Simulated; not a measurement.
The numbers below are computed, except where a source is named.
Yb+, 69 electrons, occupied as [Kr] 4d10 4f14 5s2 5p5.5 6s1.5 (fractional occupations, a model configuration). Level of theory: Dirac Kohn-Sham, PBE, spin-unpolarised, spherical densities, point nucleus; open shells fill j = l - 1/2 first (a radial shooting solver on a logarithmic mesh with Libxc functionals).

Unscreened Slater integrals over Kohn-Sham orbitals (eV). Large and small components are both included.

| integral | value |
|---|---|
| F0(6s1/2,6s1/2) | 7.1569 |
| F0(6s1/2,4f7/2) | 9.3212 |
| G3(6s1/2,4f7/2) | 0.34885 |
| F0(6s1/2,4f5/2) | 9.3347 |
| G3(6s1/2,4f5/2) | 0.33285 |
| F0(6s1/2,5p3/2) | 8.8754 |
| G1(6s1/2,5p3/2) | 0.77247 |
| F0(4f7/2,4f7/2) | 32.900 |
| F2(4f7/2,4f7/2) | 15.162 |
| F4(4f7/2,4f7/2) | 9.4267 |
| F6(4f7/2,4f7/2) | 6.7585 |
| F0(4f7/2,4f5/2) | 33.270 |
| F2(4f7/2,4f5/2) | 15.360 |
| F4(4f7/2,4f5/2) | 9.5546 |
| G2(4f7/2,4f5/2) | 15.315 |
| G4(4f7/2,4f5/2) | 9.5280 |
| G6(4f7/2,4f5/2) | 6.8329 |
| F0(4f7/2,5p3/2) | 20.114 |
| F2(4f7/2,5p3/2) | 6.6584 |
| G2(4f7/2,5p3/2) | 3.5550 |
| G4(4f7/2,5p3/2) | 2.6938 |
| F0(4f5/2,4f5/2) | 33.650 |
| F2(4f5/2,4f5/2) | 15.566 |
| F4(4f5/2,4f5/2) | 9.6884 |
| F0(4f5/2,5p3/2) | 20.210 |
| F2(4f5/2,5p3/2) | 6.5908 |
| G2(4f5/2,5p3/2) | 3.4362 |
| G4(4f5/2,5p3/2) | 2.6187 |
| F0(5p3/2,5p3/2) | 16.706 |
| F2(5p3/2,5p3/2) | 8.9481 |

Timing: the run behind this took 0.26 s (wall time) on one thread (processor not recorded).
